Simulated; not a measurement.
Several starts with the same atoms were relaxed. BFH, drawn as [BH]F. Multiplicity 2 throughout.

Atoms are numbered as in this geometry, which each start damages in one way:

```xyz
3

B     -0.0581     0.4254     0.0284
F      1.0911    -0.1959    -0.0028
H     -1.0330    -0.2295    -0.0255
```
Charge 0, spin multiplicity 2.

Level of theory: frozen-core CCSD(T)/def2-TZVP, unrestricted as run.

```csv
,start,first stationary point,final structure,point group,ΔE (kcal/mol)
A,"every atom displaced at random, sigma 0.20 A",minimum,same bonds,Cs,0.0
B,"every atom displaced at random, sigma 0.40 A",minimum,same bonds,Cs,0.0
C,all coordinates scaled by 1.25,minimum,same bonds,Cs,0.0
D,positions of B1 and F2 exchanged,very flat minimum,separated BF + H (closest contact F···H 4.1 Å),Cs,48.5
E,"every atom displaced at random, sigma 0.30 A",minimum,same bonds,Cs,0.0
F,bond B1-H3 stretched by 0.5 A,minimum,same bonds,Cs,0.0
G,bond B1-F2 stretched by 0.5 A,minimum,same bonds,Cs,0.0
H,all coordinates scaled by 0.88,minimum,same bonds,Cs,0.0
```

ΔE is the electronic energy of the final structure above the lowest one found. Bonds are judged by distance (1.2 times the sum of covalent radii, 1.32 for bridging hydrogen, 1.5 where pieces are held stiffly; atoms across a flat four-ring of two O, N, S or halogen bridges, and doubly bridged s-block atoms, are not joined). A few starts can't show that the lowest structure is among them.
D: Which piece holds the spin is not read from the run.
D: Distances between the pieces and their soft modes are only loosely converged.
